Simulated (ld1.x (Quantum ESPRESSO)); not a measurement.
# antimony TM semilocal: all-electron and pseudo phase curves

* Element: antimony (Sb)
* Generator: ld1.x (Quantum ESPRESSO) 7.5
* Type: norm-conserving Troullier–Martins (semilocal form)
* Functional: BLYP
* Relativity: scalar-relativistic
* Frozen core: [Kr] 4d10
* Valence charge: 5
* Reference configuration: 5s2 5p0 (charge +3)
* Partial waves: 5s (bound): rc 1.95 bohr; 5p (bound, empty): rc 1.75 bohr; 5d channel at 0.15 Ry: rc 1.95 bohr
* Local potential: the d channel
* Core correction: a·sin(br)/r model core inside 1.00 bohr

The phase is arctan(r·u′/u) with u = r·R(r), unwrapped; energies in Ry, scanned from -5 to 5 Ry. A pole is an energy at which the radial function vanishes at the test radius. The pseudo phase is shifted by a multiple of π to meet the all-electron one at the reference energy, and phase errors are pseudo minus all-electron; the curves can meet again beyond the range given. Levels narrower than the energy grid can be missing from the lists of poles.

| channel | radius (bohr) | reference energy (Ry) | poles, all-electron | poles, pseudo | unbroken range about the reference energy with phases within 0.05 rad | phase error 1 Ry above the reference energy (rad) |
| --- | --- | --- | --- | --- | --- | --- |
| s | 2.14 | -2.87 | -0.07 | -0.22 | below 2.0 | -0.004 |
| p | 2.14 | -2.13 | 1.68 | 0.93 | below 0.8 | -0.016 |
| d | 2.14 | 0.15 | -4.41, 4.69 | 2.38 | -1.1 to 0.8 | -0.075 |

Phases in the s channel:

| E (Ry) | all-electron | pseudo |
| --- | --- | --- |
| -5.00 | 1.126 | 1.121 |
| -4.48 | 1.003 | 0.998 |
| -3.96 | 0.757 | 0.751 |
| -3.44 | 0.188 | 0.184 |
| -2.92 | -0.654 | -0.654 |
| -2.40 | -1.118 | -1.120 |
| -1.88 | -1.324 | -1.327 |
| -1.36 | -1.433 | -1.439 |
| -0.84 | -1.502 | -1.510 |
| -0.32 | -1.551 | -1.562 |
| 0.20 | -1.590 | -1.605 |
| 0.72 | -1.623 | -1.643 |
| 1.24 | -1.653 | -1.682 |
| 1.76 | -1.683 | -1.725 |
| 2.28 | -1.714 | -1.779 |
| 2.80 | -1.750 | -1.857 |
| 3.32 | -1.794 | -1.995 |
| 3.84 | -1.851 | -2.312 |
| 4.36 | -1.934 | -3.206 |
| 4.88 | -2.069 | -4.070 |

The run behind this needed 6.1 s (wall time) on one thread (processor not recorded).
